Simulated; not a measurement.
Values are calculated unless marked as measured or tabulated.
Hs3.5+, 104.5 electrons, occupied as [Hg] 5f14 6p5.5 6d4 7s1 (fractional occupations, a model configuration). Code: a radial shooting solver on a logarithmic mesh with Libxc functionals. Model: scalar-relativistic Kohn-Sham, PBE, spin-unpolarised, spherical densities, point nucleus.

X-ray form factor f0, the Fourier transform of the density (f0(0) = 104.5):

| sin(theta)/lambda (1/angstrom) | f0 (electrons) |
|---|---|
| 0.05 | 103.545 |
| 0.1 | 100.872 |
| 0.15 | 96.958 |
| 0.2 | 92.358 |
| 0.25 | 87.528 |
| 0.3 | 82.761 |
| 0.4 | 73.945 |
| 0.5 | 66.324 |
| 0.6 | 59.868 |
| 0.8 | 49.856 |
| 1 | 42.664 |
| 1.25 | 36.150 |
| 1.5 | 31.163 |
| 2 | 23.319 |

Time and hardware: the run behind this took 0.28 s of wall time on one thread (processor not recorded).
